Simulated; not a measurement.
`C[SiH](Cl)B[SiH3]` → `CB[SiH3]` + `[SiH]Cl`  (silylene formation by 1,1-elimination)

Calculated with an electronic-structure code (gas phase, PBE0-D4/def2-TZVP geometries, no zero-point term in ΔE). CBS: MP2 limit from def2 TZ/QZ plus the TZ coupled-cluster correction, frozen cores. This one scheme is used for every species. DFT in def2-TZVPP. HSE06 is defined as in plane-wave codes. Each species was taken in one conformer, which may not be the lowest.

```tsv
level	ΔE (kJ/mol)	difference from CCSD(T)/CBS
BLYP-D4	162.2	-23.1
r2SCAN-D4	199.6	14.3
B97M-V	181.2	-4.1
PBE0-D4	195.1	9.8
r2SCANh-D4	201.0	15.7
HSE06-D4	194.6	9.3
ωB97M-V	174.1	-11.2
PBE0	184.3	-1.0
r2SCAN0	198.8	13.5
CAM-B3LYP	169.7	-15.6
RPA@PBE/def2-TZVPP	161.4	-23.9
CCSD/def2-SVP	164.1	-21.2
HF/def2-TZVPP	163.2	-22.1
MP2/def2-TZVPP	193.4	8.1
CCSD(T)/def2-TZVPP	179.2	-6.1
HF/CBS(def2)	163.0	-22.3
CCSD(T)/CBS	185.3	0
```

Largest T1 diagnostic among the species: 0.013.

Leaving LDA and LC-ωPBE aside and taking each functional with its dispersion term where it has one, the values, not all of them listed here, spread over 40.7 kJ/mol, from BLYP-D4 to r2SCAN0-D4. LDA lies +30.6 kJ/mol from PBE without D4. From PBE to PBE0 (25 % exact exchange), in def2-TZVPP and without D4, ΔE moves by +13.0 kJ/mol.

CCSD(T)/CBS has its own doubt, a few kJ/mol and more with outer-core shells, so smaller differences from it don't rank the levels.

Wall times of runs on species here (3 to 13 atoms): CCSD(T)/def2-SVP single point (3 runs), 0.55 to 7 s each; r2SCAN0-D4/def2-TZVPP single point (3 runs), 2.3 to 8 s each; B97M-V/def2-TZVPP single point (3 runs), 3.1 to 14 s each; PBE0-D4/def2-TZVP vibrational analysis (3 runs), 11 s to 4 min each. They ran on 2 to 4 threads of Arm Neoverse V1 (where recorded). Some hosts were shared with other jobs. The program was a development build.
